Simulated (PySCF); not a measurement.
## UHF on Po³⁺ (polonium, charge +3)

Configuration: [Xe] 4f14 5d10 6s2 6p1, 2P determinant. Calculation: PySCF 2.14, in aug-cc-pVDZ-PP with ECP60MDF (5s4p3d, 32 functions); scalar relativity through the core potential.

| Property | Result |
| --- | --- |
| Total energy | -234.872573 hartree |
| One-electron energy | -387.6381 hartree |
| Hartree (Coulomb) energy | 169.1929 hartree |
| Exchange energy | -16.4273 hartree |
| ⟨S²⟩ | 0.7548 |
| ⟨L²⟩ | 2.014 |
| Sum of ⟨r⟩ | 25.43 bohr |
| Sum of ⟨r²⟩ | 37.91 bohr² |
| Traceless quadrupole moment −½Σ⟨3z² − r²⟩ along its main axis | -2.63 e·bohr² |

| shell | electrons | mean orbital energy (eV) | spread (eV) | rms radius, mean of both spins (bohr) |
| --- | --- | --- | --- | --- |
| 5s α | 1 | -226.26 | 0 | 0.874 |
| 5s β | 1 | -226.00 | 0 | 0.874 |
| 5p α | 3 | -156.46 | 0.264 | 0.989 |
| 5p β | 3 | -156.24 | 0.811 | 0.989 |
| 5d α | 5 | -71.598 | 0.546 | 1.24 |
| 5d β | 5 | -71.358 | 0.937 | 1.24 |
| 6s α | 1 | -48.532 | 0 | 2.08 |
| 6s β | 1 | -46.126 | 0 | 2.08 |
| 6p α | 1 | -34.457 | 0 | 2.53 |

Energies and moments cover only the electrons outside the core potential. Spin-orbit coupling, absent here, splits the open shell strongly.
